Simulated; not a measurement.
Candidate structures and what became of them. H6O3Si2, drawn as O[Si](O)(O)[SiH3]. Multiplicity 1 throughout.

Atoms are numbered as in this geometry, which each start damages in one way:

```xyz
11

O     -0.6349    -1.2758     1.6516
Si    -0.6301    -0.3411     0.2121
O     -1.2221    -1.2956    -1.0863
O     -1.6362     1.0346     0.4212
Si     1.4581     0.3185    -0.2370
H     -0.3209    -0.6543     2.3559
H     -1.1802    -0.7006    -1.8768
H     -1.5721     1.5269    -0.4357
H      1.9630     1.1307     0.8798
H      2.3152    -0.8628    -0.4148
H      1.4601     1.1195    -1.4700
```
Charge 0, spin multiplicity 1.

A. H11 moved onto O3
B. bond O1-Si2 stretched by 0.9 A
C. H8 moved onto Si2

Q: Which candidates end with the intended bonds (B3LYP (VWN5)/def2-TZVP, restricted as run)?

A: B, C. The others end as: A → lost Si–H; formed O–H (bonds: 4 H–O, 2 H–Si, 3 O–Si, 1 Si–Si).

```
   first stationary point  ΔE (kcal/mol)
-  ----------------------  -------------
A                 minimum           61.7
B                 minimum            0.0
C                 minimum            0.0
```

ΔE is the electronic energy of the final structure above the lowest one found. Bonds are judged by distance (1.2 times the sum of covalent radii, 1.32 for bridging hydrogen, 1.5 where pieces are held stiffly; atoms across a flat four-ring of two O, N, S or halogen bridges, and doubly bridged s-block atoms, are not joined). An optimiser finds the nearest stationary point, so a lower structure may exist.
